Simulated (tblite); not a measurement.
Compound: C5H8O3SSi.
Geometry (GFN2-xTB, Å), atoms numbered from 1 in this order:
```xyz
18
C5H8O3SSi angstrom
C     -2.7395   -0.6367   -0.5362
S     -1.8386    0.1779    0.8179
O     -2.4114    1.4828    1.0148
O     -1.8100   -0.7295    1.9391
C     -0.1846    0.2940    0.2449
C      0.3090    1.2637   -0.5401
C      1.7183    1.1840   -0.8446
C      2.3718    0.1556   -0.2600
O      3.6941   -0.0511   -0.4517
Si     1.1557   -0.8764    0.8107
H     -2.6874   -0.0003   -1.4098
H     -2.2740   -1.5965   -0.7164
H     -3.7663   -0.7635   -0.2173
H     -0.2932    2.0711   -0.9294
H      2.1933    1.9075   -1.4865
H      3.9967   -0.8130    0.0529
H      1.0322   -2.2368    0.2798
H      1.5251   -0.8263    2.2204
```

Computed geometry: GFN2-xTB, gas phase.

Masses are those of the commonest isotopes; rigid-rotor values at the optimised geometry. The values belong to one conformer with, in the numbering `[CH3:1][S:2](=[O:3])(=[O:4])[C:5]1=[CH:6][CH:7]=[C:8]([OH:9])[SiH2:10]1`, C1–S2–C5–C6 84°, C7–C8–O9–H 179°.

Question: What are A, B and C (MHz)?

Answer: Ia = 218.86, Ib = 845.81, Ic = 939.34 u·Å²; 505379 MHz·u·Å²/I gives A = 2309, B = 597.5, C = 538.0 MHz.

Question: What kind of rotor is it?

Answer: A near-prolate asymmetric top: κ = (2 × 597.5 − 2309 − 538.0)/(2309 − 538.0) = -0.93.

Question: What does the inertial defect say?

Answer: Not planar: Δ = Ic − Ia − Ib = -125.34 u·Å². For a rigid frame Δ = −2 Σ m c², so Σ m c² = 62.67 u·Å² lies off the ab plane: 14.34 from hydrogen and 48.33 from heavier atoms. The atom farthest from that plane is 2.23 Å away.

Question: List the rotational levels J(Ka,Kc) to J = 2 (MHz).

Answer: Above 0(0,0):
J = 1: 1(0,1) 1136, 1(1,1) 2847, 1(1,0) 2907
J = 2: 2(0,2) 3405, 2(1,2) 5059, 2(1,1) 5237, 2(2,1) 10372, 2(2,0) 10373
Those of J = 1 are B + C, A + C and A + B.

Question: Estimate the classical rotational partition function at 50 K, 200 K and 500 K.

Answer: Point group C1, symmetry number σ = 1; q = (√π/σ)·√((kT/h)³/(ABC)), k/h = 20836.6 MHz/K: 69200 at 50 K, 553000 at 200 K, 2190000 at 500 K.

Its GFN2-xTB frequencies are all real (lowest 24 cm⁻¹). No vibrational averaging or centrifugal distortion is included, and the geometry carries the error of its method.

Hardware: Arm Neoverse N1, one thread, no GPU, shared host. Cost: 1.3 s of wall time. This is the geometry optimisation.
